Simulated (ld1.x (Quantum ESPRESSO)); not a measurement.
## LDA (PZ) ultrasoft dataset for Be, scalar-relativistic all-electron reference.

| Item | Value |
| --- | --- |
| Element | beryllium |
| Generator | ld1.x (Quantum ESPRESSO) 7.5 |
| Type | ultrasoft |
| Functional | LDA (PZ) |
| Relativity | scalar-relativistic |
| Frozen core | [He] |
| Valence charge | 2 |
| Reference configuration | 2s2 2p0 |
| Partial waves | 2s (bound): rcut 1.45, rcutus 2.00 bohr; 2s channel at 0.95 Ry: rcut 1.45, rcutus 2.00 bohr; 2p (bound, empty): rcut 3.50, rcutus 4.75 bohr; 2p channel at 0.45 Ry: rcut 3.50, rcutus 4.75 bohr; 3d channel at 0.3 Ry: rcut 3.05, rcutus 3.95 bohr; 3d channel at 1.3 Ry: rcut 3.05, rcutus 3.95 bohr |
| Local potential | all-electron potential smoothed inside 1.85 bohr (lloc = -2) |
| Core correction | none |
| Augmentation charge | PSQ, inside the norm-conserving radii |

All-electron outer shells of the reference configuration (LDA (PZ), scalar-relativistic, ld1.x):

```json
{"shell": "1s", "level (eV)": "-104.93", "outermost node (bohr)": "–", "outermost maximum (bohr)": "0.27"}
{"shell": "2s", "level (eV)": "-5.61", "outermost node (bohr)": "0.60", "outermost maximum (bohr)": "2.04"}
{"shell": "2p", "level (eV)": "-2.10", "outermost node (bohr)": "–", "outermost maximum (bohr)": "2.28"}
```

Results:

* Largest excitation error: -416 meV (all-electron minus pseudo) for 2s0 2p1, out of 5 test configurations
* Lowest eigenvalue of the overlap operator: -4.25 (p channel); it is negative, so in a basis up to 400 Ry S is not positive definite and the file is unfit for use
* Density cutoff estimated by the generator: 109 Ry

The ghost test of this file was not conclusive. Its overlap operator is not positive definite in a basis up to 400 Ry (lowest eigenvalue p -4.25), so the file is unfit for use: the generalised eigenproblem breaks down once the basis is large enough, and its test numbers describe a broken file.

Generation and tests took about 0.98 s on one core of a shared server CPU.
